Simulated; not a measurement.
Results of a calculation; reference values are marked as such.
Task: Coulomb parameter of the 5f shell of the fermium ion Fm3+ in the model configuration [Rn] 5f9.5 6d1.5, as a second difference U = [E(n + 1) + E(n - 1) - 2 E(n)] / (1)^2 with all orbitals relaxed. "Bare": the charge of the atom changes with n. "Screened": the 6d shell takes up the change at fixed total charge, which measures U(5f,5f) + U(6d,6d) - 2 U(5f,6d). Code: a radial shooting solver on a logarithmic mesh with Libxc functionals. Model: scalar-relativistic Kohn-Sham, r2SCAN, spin-unpolarised, spherical densities, finite nucleus; meta-GGA in the generalised Kohn-Sham scheme; Fermi nuclear charge, rms radius 5.89 fm (estimated from 0.836 A^(1/3) + 0.57 fm). Estimate both.

Result: U(bare) = 16.383 eV, U(screened by 6d) = 3.293 eV, against the Slater integral F0(5f,5f) = 24.300 eV with frozen orbitals.

Run times: 5 timed runs behind this took 0.17 to 0.19 s of wall time each (median 0.18 s), on one thread (processor not recorded).
